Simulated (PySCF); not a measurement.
# Electric field gradients and quadrupole coupling constants

C4H10O4Si2.
Structure used (GFN2-xTB), in Å, numbered top down from 1:
```xyz
20
C4H10O4Si2 angstrom
C     -3.275    1.528   -1.394
C     -2.593    0.573   -0.788
O     -1.303    0.726   -0.419
Si    -0.383   -0.278    0.488
O     -0.832   -0.228    2.051
Si    -0.053   -2.429   -0.196
O      1.029    0.631    0.414
C      2.167    0.131   -0.007
C      3.310    1.112    0.043
O      2.288   -1.007   -0.390
H     -4.299    1.376   -1.678
H     -2.826    2.478   -1.621
H     -3.033   -0.387   -0.546
H     -0.887    0.595    2.538
H      0.309   -2.505   -1.611
H      0.914   -3.140    0.635
H     -1.326   -3.174   -0.079
H      4.092    0.713    0.686
H      2.971    2.072    0.417
H      3.725    1.224   -0.956
```

Field gradients from the PBE0/pcSseg-1 density (PySCF, non-relativistic), principal values in atomic units, ordered |Vxx| ≤ |Vyy| ≤ |Vzz|:

```
atom      Vxx      Vyy      Vzz
  O3  -0.6757  -0.8388   1.5145
  O5  -0.5076  -1.0137   1.5213
  O7  -0.5589  -0.7383   1.2973
 O10   0.7015   0.8102  -1.5117
```

Question: Find the asymmetry η = (Vxx − Vyy)/Vzz and the couplings χ = eQV/h (234.96 MHz × Q in barn × V in au), with Q(17O) = −0.0256 b.

Answer: 
```csv
atom,environment,nucleus,η,χzz (MHz),χxx (MHz),χyy (MHz)
O3,silyl ether oxygen,17O,0.11,-9.11,4.06,5.05
O5,silanol oxygen,17O,0.33,-9.15,3.05,6.10
O7,oxygen singly bound to a carbonyl carbon,17O,0.14,-7.80,3.36,4.44
O10,carbonyl oxygen,17O,0.07,9.09,-4.22,-4.87
```

Question: What is Vzz at O5 in SI units (1 au = 9.71736 × 10²¹ V/m²)?

Answer: 1.5213 au = 14.783 × 10²¹ V/m².

Question: What couplings would deuterons (Q(2H) = 0.00286 b) have in place of the hydrogens, at this geometry?

Answer: 
```csv
atom,bonded to,bond length (Å),Vzz (au),η,χzz (kHz)
H11,C1,1.073,0.3463,0.07,233
H12,C1,1.075,0.3428,0.06,230
H13,C2,1.084,0.3128,0.13,210
H14,O5,0.957,0.4978,0.05,335
H15,Si6,1.463,0.1651,0.03,111
H16,Si6,1.460,0.1682,0.03,113
H17,Si6,1.479,0.1522,0.02,102
H18,C9,1.088,0.3122,0.03,210
H19,C9,1.085,0.3134,0.03,211
H20,C9,1.088,0.3125,0.03,210
```

One conformer (not necessarily the lowest) at the GFN2-xTB geometry, without solvent, vibrations or thermal averaging. GFN2-xTB frequencies show an imaginary mode (71i cm⁻¹), so this geometry is no minimum at that level. GFN2-xTB bond lengths can be off by several hundredths of an ångström, more for odd bonds, and the gradients follow them. These gradients aren't converged with respect to the basis.

These values come from a run that also computed NMR shieldings. The run took 78 s (grids of density and orbitals included) on an Arm Neoverse V1 with one thread, no GPU, shared host with 32 logical CPUs at a one-minute load of 20, and the process peaked at 1.1 GiB of memory.
